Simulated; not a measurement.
A set of 12 reactions (ligand exchange), with CCSD(T)/CBS values in kJ/mol:

```
                                                                    reaction     ΔE
`[CH3][Ga]([F])[SiH3]` + `[SiH3]C#CS` → `[SiH3]C#CS[SiH3]` + `[CH3][GaH][F]`  -40.0
           `O[SiH](O)S[SiH3]` + `N[SiH2]F` → `O[SiH](O)N[SiH2]F` + `[SiH3]S`   -4.7
                             `C/C=[N]\[GeH3]` + NH₃ → `[NH2][GeH3]` + `CC=N`   -2.9
         `N=C(S)N[SiH2]F` + `CN[SiH2]Cl` → `CN([SiH2]F)[SiH2]Cl` + `N=C(N)S`   -3.6
                           `BO[SiH](O)F` + `C=CCN` → `BNCC=C` + `O[SiH](O)F`  -33.4
                 `N=C=C(F)[SiH3]` + `N=C(N)O` → `N/C(O)=N\[SiH3]` + `N=C=CF`  -52.7
       `[OH][GeH2][SiH2][SiH3]` + `OCCO` → `OCCO[SiH3]` + `[OH][GeH2][SiH3]`  -79.5
                             `[SiH3]CBS` + `CC(C)S` → `CC(C)S[SiH3]` + `CBS`  -46.7
        `CC(=O)O[SiH](F)F` + `[SH][GeH3]` → `F[SiH](F)[S][GeH3]` + `CC(=O)O`   29.6
             `[SiH3]B1OCO1` + `N[SiH](N)Cl` → `N[SiH](Cl)N[SiH3]` + `B1OCO1`  -71.4
              `C[C](F)(F)[GeH3]` + `N[SiH3]` → `[SiH3][NH][GeH3]` + `CC(F)F`  -48.6
             `[CH3][AlH][SiH2]C` + `C[SeH]` → `C[SiH2][Se]C` + `[CH3][AlH2]`  -66.9
```

Isolated molecules relaxed with PBE0-D4/def2-TZVP; ΔE leaves out vibrations. CCSD(T)/CBS is the MP2 limit (def2-TZVPP, def2-QZVPP) plus CCSD(T) − MP2 in def2-TZVPP, frozen cores. This one scheme is used for every species. Double bonds are as drawn, so ΔE can hold a change between cis and trans. DFT in def2-TZVPP. For Ga, Ge, Se outer-core shells are correlated without core-valence functions, which leaves a few kJ/mol of doubt a bond. Scalar relativity is left out up to krypton. Each species was taken in one conformer, which may not be the lowest.

Task: Give the mean, mean absolute and largest difference (level minus CCSD(T)/CBS, kJ/mol) for: PBE-D4, r2SCAN-D4, ωB97X-V, ωB97M-V, B2PLYP, PBE, r2SCAN, MP2/def2-TZVPP, SCS-MP2/def2-TZVPP, CCSD/def2-TZVPP, CCSD(T)/def2-TZVPP, HF/def2-QZVPP, MP2/def2-QZVPP, CCSD/CBS(def2). (Estimate.)

Result: Computed: 
```
             level  mean  mean absolute  largest
            PBE-D4   5.3            9.8     24.6
         r2SCAN-D4   1.6            3.3      6.9
           ωB97X-V   0.3            1.5      4.1
           ωB97M-V  -1.1            1.8     -3.2
            B2PLYP  -0.5            2.1     -6.7
               PBE   6.2           10.6     23.1
            r2SCAN   1.9            3.5      7.3
    MP2/def2-TZVPP  -3.5            3.8    -10.2
SCS-MP2/def2-TZVPP  -3.2            4.7    -12.7
   CCSD/def2-TZVPP   0.0            3.8      7.2
CCSD(T)/def2-TZVPP   0.4            2.3      5.6
     HF/def2-QZVPP  -4.7           12.1    -29.3
    MP2/def2-QZVPP  -3.8            4.7    -11.3
    CCSD/CBS(def2)  -0.4            1.7     -3.6
```

The largest T1 diagnostic in the set is 0.015, for `[SiH3]B1OCO1` (customary mark 0.02).

CCSD(T)/CBS is a level of theory with its own doubt, and the functionals carry their triple-zeta basis error, so these figures describe this set and don't rank the functionals.

Wall-clock times of runs on species here (4 to 15 atoms): PBE-D4/def2-TZVPP single point (48 runs), 0.65 to 14 s each on 2 to 4 threads, plus one NVIDIA H100 GPU for 4 of the runs; r2SCAN-D4/def2-TZVPP single point (48 runs), 1.2 to 17 s each on 2 to 4 threads, plus one NVIDIA H100 GPU for 4 of the runs; wB97X-V/def2-TZVPP single point (48 runs), 1.8 to 16 s each on 2 to 4 threads, plus one NVIDIA H100 GPU for 4 of the runs; MP2/def2-QZVPP single point (43 runs), 4 to 36 s each on 2 to 4 threads, plus one NVIDIA H100 GPU for 4 of the runs; CCSD(T)/def2-QZVPP single point (5 runs), 5.5 s to 6.2 min each on 2 to 4 threads, plus one NVIDIA H100 GPU for 2 of the runs; PBE0-D4/def2-TZVP vibrational analysis (35 runs), 7.5 s to 3.5 min each on 2 to 4 threads, plus one NVIDIA H100 GPU for one of the runs. They ran on various AMD EPYC, Arm Neoverse and Intel Xeon processors (where recorded). Some hosts and some GPUs were shared, and the program was a development build.
